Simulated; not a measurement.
All-electron atom: Fr4+ in [Hg] 6p3. Calculated with a radial shooting solver on a logarithmic mesh with Libxc functionals: non-relativistic Kohn-Sham, PBE, spin-polarised, spherical densities, point nucleus; open shells are filled with parallel spins first (spin-orbit coupling, left out, can overturn this in heavy ions); relativity is left out, which matters for an element this heavy.

Normalised radial functions P(r) = r R(r), r in bohr:

```
   r/bohr * 6p up, o 6p down (the largest magnitude, 0.811, reaches the edge; | marks zero, & curves that meet)
 0.002527                             &
 0.003398                             &
 0.004568                             &
 0.006142                             |&
 0.008258                             |&
   0.0111                             | &
  0.01505                             | *o
  0.02023                             |   &
   0.0272                             |   *o
  0.03657                             |    &
  0.04916                             |   &
   0.0661                             |&
  0.08887                         &   |
   0.1195                      &      |
   0.1606                        &    |
    0.216                             |  &
   0.2904                             |         &
   0.3904                             |     &
   0.5249                      &      |
   0.7057              &              |
   0.9487                       &     |
    1.276                             |             &
    1.715                             |                          &
    2.306                             |                        &
      3.1                             |            &
    4.168                             |   &
    5.603                             |&
```

6p up: eigenvalue -47.572 eV, 4 radial nodes at r = 0.0700, 0.194, 0.449, 1.04 bohr, <r> = 2.06 bohr, 90 % of the charge inside 2.91 bohr. 6p down (empty): eigenvalue -44.858 eV, 4 radial nodes at r = 0.0700, 0.194, 0.449, 1.04 bohr, <r> = 2.07 bohr, 90 % of the charge inside 2.94 bohr.

The run behind this took 0.23 s on one thread (processor not recorded).
